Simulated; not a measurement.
Reactions of CH₃BO₃, SMILES `O=CB(O)O`.

Program: an electronic-structure code. Geometries: PBE0-D4/def2-TZVP. ΔE: electronic, gas phase. CCSD(T)/CBS adds triple-zeta CCSD(T) − MP2 to the extrapolated MP2 energy (def2 sets, frozen cores). This one scheme is used for every species, atoms too. No spin–orbit coupling; open shells (•) take unrestricted orbitals. Spin–orbit coupling would lower the free atoms: a little for B, C, O. One conformer a species, not always the lowest.

Order these by ΔE at CCSD(T)/CBS, lowest first. (Estimate.)
A. `O=CB(O)O` + `FC(F)([SiH3])Cl` → `O=CB(O)[SiH3]` + `OC(F)(F)Cl`
B. `O=CB(O)O` + `CCS` → `CCSB(O)O` + `C=O`
C. `O=CB(O)O` + `OCS` → `O=COCS` + `OBO`
D. `O=CB(O)O` + NH₃ → `NB(O)C=O` + H₂O
E. `O=CB(O)O` + CH₃OH → `COB(O)O` + `C=O`
F. `O=CB(O)O` → B• + C• + 3 H• + 3 O•
G. `O=CB(O)O` + `OC(F)[SiH3]` → `O=COC(F)[SiH3]` + `OBO`
H. `O=CB(O)O` + CH₄ → `CB(O)C=O` + H₂O

E (-117.1 kJ/mol), B (-53.5 kJ/mol), C (-39.2 kJ/mol), G (-22.3 kJ/mol), D (+27.0 kJ/mol), H (+129.0 kJ/mol), A (+170.0 kJ/mol), F (+3547.2 kJ/mol).

Largest T1 diagnostic: 0.016, for `O=CB(O)[SiH3]`.

Wall-clock times of runs on species here: PBE0-D4/def2-TZVP vibrational analysis (15 runs), 0.8 s to 3 min each. They ran on 2 to 4 threads of various AMD EPYC, Arm Neoverse and Intel Xeon processors (where recorded). Some shared hosts; development build.
